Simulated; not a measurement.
## Nudged elastic band run: C2H6AlNO2

Input file:

```yaml
crystal:
  periodic: [false, false, false]
  atoms:
    - { symbol: O, position_ang: [0.057944, 2.105681, 0.372985] }
    - { symbol: C, position_ang: [-0.963349, 1.398009, -0.260837] }
    - { symbol: C, position_ang: [-0.667351, -0.09033, -0.355559] }
    - { symbol: O, position_ang: [-1.671087, -0.757252, -0.974367] }
    - { symbol: "N", position_ang: [0.391818, -0.619125, 0.094136] }
    - { symbol: Al, position_ang: [1.829643, -1.464398, 0.695895] }
    - { symbol: H, position_ang: [0.728939, 1.419955, 0.589422] }
    - { symbol: H, position_ang: [-1.94089, 1.505143, 0.271041] }
    - { symbol: H, position_ang: [-1.145356, 1.762249, -1.302398] }
    - { symbol: H, position_ang: [-1.408172, -1.70132, -0.996321] }
    - { symbol: H, position_ang: [3.073331, -1.60092, -0.292476] }
    - { symbol: H, position_ang: [1.79133, -2.012992, 2.192479] }
basis:
  gaussian: { orbitals: def2-SVP }
hamiltonian:
  xc: pbe
neb:
  order_check: false
  images: 7
  f_tol: 0.05
  max_iterations: 60
  final_atoms:
    - { symbol: O, position_ang: [0.05382501, 2.10887422, 0.37413377] }
    - { symbol: C, position_ang: [-0.96408659, 1.39910959, -0.26270241] }
    - { symbol: C, position_ang: [-0.66670473, -0.08927482, -0.35216351] }
    - { symbol: O, position_ang: [-1.6699834, -0.75918467, -0.96831888] }
    - { symbol: "N", position_ang: [0.39386191, -0.61506946, 0.09788166] }
    - { symbol: Al, position_ang: [1.83017242, -1.46660302, 0.69365056] }
    - { symbol: H, position_ang: [0.72642762, 1.4253731, 0.59119884] }
    - { symbol: H, position_ang: [-1.94424933, 1.50768311, 0.26430802] }
    - { symbol: H, position_ang: [-1.14167687, 1.76092512, -1.30609458] }
    - { symbol: H, position_ang: [-1.40532919, -1.70280132, -0.98863805] }
    - { symbol: H, position_ang: [1.79612053, -2.01343225, 2.19067656] }
    - { symbol: H, position_ang: [3.06842262, -1.61089959, -0.29993199] }
  initial_path:
    images:
      - { positions_ang: [[0.057944, 2.105681, 0.372985], [-0.963349, 1.398009, -0.260837], [-0.667351, -0.09033, -0.355559], [-1.671087, -0.757252, -0.974367], [0.391818, -0.619125, 0.094136], [1.829643, -1.464398, 0.695895], [0.728939, 1.419955, 0.589422], [-1.94089, 1.505143, 0.271041], [-1.145356, 1.762249, -1.302398], [-1.408172, -1.70132, -0.996321], [3.073331, -1.60092, -0.292476], [1.79133, -2.012992, 2.192479]] }
      - { positions_ang: [[-0.19163894, 2.13240085, 0.42672913], [-0.95702443, 1.40464491, -0.3340878], [-0.61646948, -0.04931641, -0.3125971], [-1.57279899, -0.78620445, -0.66385053], [0.50585159, -0.50789556, 0.01169634], [1.81946567, -1.54047494, 0.57859724], [0.53918257, 1.70107963, 0.63437057], [-1.93523138, 1.46606582, -0.04116533], [-0.93053347, 1.79479103, -1.30096333], [-1.32790243, -1.73060618, -0.60363056], [2.88176095, -1.70055912, 0.20727076], [1.86213835, -2.23922559, 1.43163061]] }
      - { positions_ang: [[-0.44122188, 2.1591207, 0.48047326], [-0.95069987, 1.41128082, -0.4073386], [-0.56558797, -0.00830281, -0.26963519], [-1.47451098, -0.8151569, -0.35333406], [0.61988518, -0.39666613, -0.07074333], [1.80928834, -1.61655188, 0.46129949], [0.34942614, 1.98220425, 0.67931913], [-1.92957275, 1.42698865, -0.35337167], [-0.71571094, 1.82733306, -1.29952866], [-1.24763287, -1.75989235, -0.21094011], [2.69019089, -1.80019825, 0.70701751], [1.93294669, -2.46545917, 0.67078222]] }
      - { positions_ang: [[-0.69080481, 2.18584055, 0.53421739], [-0.9443753, 1.41791674, -0.4805894], [-0.51470645, 0.03271078, -0.22667329], [-1.37622297, -0.84410935, -0.04281758], [0.73391877, -0.28543669, -0.15318299], [1.79911101, -1.69262881, 0.34400173], [0.15966971, 2.26332888, 0.7242677], [-1.92391413, 1.38791147, -0.665578], [-0.50088841, 1.85987509, -1.29809399], [-1.1673633, -1.78917853, 0.18175033], [2.49862084, -1.89983737, 1.20676427], [2.00375504, -2.69169276, -0.09006616]] }
      - { positions_ang: [[-0.94038775, 2.21256039, 0.58796152], [-0.93805073, 1.42455265, -0.5538402], [-0.46382494, 0.07372438, -0.18371139], [-1.27793496, -0.8730618, 0.26769889], [0.84795237, -0.17420725, -0.23562265], [1.78893368, -1.76870575, 0.22670398], [-0.03008672, 2.54445351, 0.76921626], [-1.9182555, 1.3488343, -0.97778433], [-0.28606588, 1.89241712, -1.29665932], [-1.08709374, -1.81846471, 0.57444078], [2.30705079, -1.99947649, 1.70651102], [2.07456338, -2.91792635, -0.85091455]] }
      - { positions_ang: [[-0.69183456, 2.18663885, 0.53450458], [-0.94455969, 1.41819188, -0.48105575], [-0.51454489, 0.03297458, -0.22582442], [-1.37594707, -0.84459251, -0.04130555], [0.73442975, -0.2844228, -0.15224657], [1.79924337, -1.69318007, 0.34344062], [0.15904187, 2.2646834, 0.72471191], [-1.92475396, 1.3885465, -0.66726125], [-0.49996863, 1.85954412, -1.29901814], [-1.1666526, -1.78954886, 0.18367107], [2.17931822, -2.00296543, 1.82755241], [2.32302819, -2.59116966, -0.71316891]] }
      - { positions_ang: [[-0.44328137, 2.16071731, 0.48104765], [-0.95106866, 1.41183112, -0.4082713], [-0.56526483, -0.00777522, -0.26793745], [-1.47395918, -0.81612323, -0.35031], [0.62090714, -0.39463836, -0.0688705], [1.80955305, -1.61765439, 0.46017727], [0.34817045, 1.9849133, 0.68020755], [-1.93125241, 1.4282587, -0.35673816], [-0.71387137, 1.82667112, -1.30137695], [-1.24621147, -1.76063301, -0.20709864], [2.05158566, -2.00645437, 1.94859379], [2.571493, -2.26441297, -0.57542327]] }
      - { positions_ang: [[-0.19472818, 2.13479576, 0.42759071], [-0.95757762, 1.40547036, -0.33548685], [-0.61598478, -0.04852502, -0.31005048], [-1.57197129, -0.78765395, -0.65931444], [0.50738452, -0.50485391, 0.01450558], [1.81986274, -1.54212871, 0.57691391], [0.53729904, 1.7051432, 0.6357032], [-1.93775087, 1.46797091, -0.04621507], [-0.92777412, 1.79379812, -1.30373577], [-1.32577033, -1.73171716, -0.59786834], [1.92385309, -2.00994331, 2.06963518], [2.81995781, -1.93765628, -0.43767763]] }
      - { positions_ang: [[0.05382501, 2.10887422, 0.37413377], [-0.96408659, 1.39910959, -0.26270241], [-0.66670473, -0.08927482, -0.35216351], [-1.6699834, -0.75918467, -0.96831888], [0.39386191, -0.61506946, 0.09788166], [1.83017242, -1.46660302, 0.69365056], [0.72642762, 1.4253731, 0.59119884], [-1.94424933, 1.50768311, 0.26430802], [-1.14167687, 1.76092512, -1.30609458], [-1.40532919, -1.70280132, -0.98863805], [1.79612053, -2.01343225, 2.19067656], [3.06842262, -1.61089959, -0.29993199]] }
```

Launched with:

```bash
$ dft run input.yaml --threads 2 --pin off --max-ram 3072MiB --backend cpu --events-out ev --progress --plain --runs-dir out
```

Output, in part (warnings, iteration lines, the closing report on the highest movable image, with atoms numbered from 0):

```
NEB end point (image 0): max|allowed force component| = 1.144e-2 eV/Å (the criterion of neb.relax_end_points is 1.000e-2)
NEB end point (image 8): max|allowed force component| = 5.172e-3 eV/Å (the criterion of neb.relax_end_points is 1.000e-2)
NEB iter   1: max|band force component| = 5.195e1 eV/Å  barrier→ = 23.5336 eV  barrier← = 23.5336 eV  Δτ_max = 0.2000 Å  (267 SCF iters)
NEB iter   2: max|band force component| = 1.684e1 eV/Å  barrier→ = 7.5797 eV  barrier← = 7.5797 eV  Δτ_max = 0.2000 Å  (250 SCF iters)
NEB iter   3: max|band force component| = 9.336e0 eV/Å  barrier→ = 3.7189 eV  barrier← = 3.7189 eV  Δτ_max = 0.1975 Å  (233 SCF iters)
NEB iter   4: max|band force component| = 4.337e0 eV/Å  barrier→ = 1.5666 eV  barrier← = 1.5667 eV  Δτ_max = 0.1997 Å  (232 SCF iters)
NEB iter   5: max|band force component| = 1.726e0 eV/Å  barrier→ = 0.6661 eV  barrier← = 0.6661 eV  Δτ_max = 0.1995 Å  (246 SCF iters)
NEB iter   6: max|band force component| = 1.298e0 eV/Å  barrier→ = 0.5083 eV  barrier← = 0.5083 eV  Δτ_max = 0.2000 Å  (232 SCF iters)
NEB iter   7: max|band force component| = 1.029e0 eV/Å  barrier→ = 0.3786 eV  barrier← = 0.3787 eV  Δτ_max = 0.2000 Å  (224 SCF iters)
NEB iter   8: max|band force component| = 7.756e-1 eV/Å  barrier→ = 0.3085 eV  barrier← = 0.3085 eV  Δτ_max = 0.2000 Å  (225 SCF iters)
NEB iter   9: max|band force component| = 6.164e-1 eV/Å  barrier→ = 0.2696 eV  barrier← = 0.2696 eV  Δτ_max = 0.2000 Å  (219 SCF iters)
NEB iter  10: max|band force component| = 3.618e-1 eV/Å  barrier→ = 0.2332 eV  barrier← = 0.2332 eV  CI = image 3  Δτ_max = 0.1809 Å  (207 SCF iters)
NEB iter  11: max|band force component| = 5.298e-1 eV/Å  barrier→ = 0.2236 eV  barrier← = 0.2236 eV  CI = image 3  Δτ_max = 0.0914 Å  (218 SCF iters)
NEB iter  12: max|band force component| = 8.668e-1 eV/Å  barrier→ = 0.2233 eV  barrier← = 0.2233 eV  CI = image 3  Δτ_max = 0.0460 Å  (217 SCF iters)
NEB iter  13: max|band force component| = 3.024e-1 eV/Å  barrier→ = 0.2236 eV  barrier← = 0.2236 eV  CI = image 3  Δτ_max = 0.0347 Å  (217 SCF iters)
NEB iter  14: max|band force component| = 1.009e-1 eV/Å  barrier→ = 0.2227 eV  barrier← = 0.2227 eV  CI = image 3  Δτ_max = 0.0441 Å  (222 SCF iters)
NEB iter  15: max|band force component| = 1.118e-1 eV/Å  barrier→ = 0.2224 eV  barrier← = 0.2224 eV  CI = image 3  Δτ_max = 0.0221 Å  (223 SCF iters)
NEB iter  16: max|band force component| = 4.091e-2 eV/Å  barrier→ = 0.2220 eV  barrier← = 0.2221 eV  CI = image 3  Δτ_max = 0.0000 Å  (437 SCF iters)
Total energy: -14332.22059527 eV, -526.6993921482 hartree
Atom 0 at    -0.124092     2.308395     0.290214 Å, force     0.001516     0.010297    -0.005362 eV/Å
Atom 1 at    -1.033488     1.449837    -0.317875 Å, force    -0.006486    -0.000810    -0.007844 eV/Å
Atom 2 at    -0.540461     0.011931    -0.268830 Å, force    -0.012272    -0.009888    -0.015153 eV/Å
Atom 3 at    -1.422049    -0.844803    -0.835964 Å, force     0.005272     0.000725     0.000678 eV/Å
Atom 4 at     0.588831    -0.265520     0.257761 Å, force     0.016856     0.004434     0.015078 eV/Å
Atom 5 at     1.754561    -1.577459     0.664694 Å, force    -0.003123    -0.009399    -0.006238 eV/Å
Atom 6 at     0.608599     1.696389     0.556484 Å, force     0.002019    -0.003820     0.004157 eV/Å
Atom 7 at    -2.042643     1.479602     0.165198 Å, force    -0.002099    -0.003767     0.004044 eV/Å
Atom 8 at    -1.214588     1.699867    -1.395120 Å, force     0.000185     0.005333     0.005656 eV/Å
Atom 9 at    -1.039623    -1.745839    -0.776775 Å, force     0.003005     0.000235     0.003370 eV/Å
Atom 10 at     3.107186    -1.155918     1.391059 Å, force    -0.003739    -0.002994    -0.002297 eV/Å
Atom 11 at     1.434568    -3.111781     0.303154 Å, force    -0.001134     0.009652     0.003911 eV/Å
Dipole moment:    -0.101367    -0.544719    -0.138319 e Å
```

The run converged. A vibrational analysis at the climbing image gives one clearly imaginary mode, 142i cm⁻¹: a first-order saddle point.

Final band:

| image | path coordinate (Å) | energy (eV) |
| --- | --- | --- |
| 0 | 0.00 | 0.000 |
| 1 | 0.99 | 0.053 |
| 2 | 1.99 | 0.168 |
| 3 | 2.98 | 0.222 |
| 4 | 3.61 | 0.203 |
| 5 | 4.23 | 0.147 |
| 6 | 4.85 | 0.074 |
| 7 | 5.48 | 0.018 |
| 8 | 6.10 | 0.000 |

Run time: 5.3 min on 2 threads of Arm Neoverse V1, with other jobs on the host, peak memory 0.16 GiB.
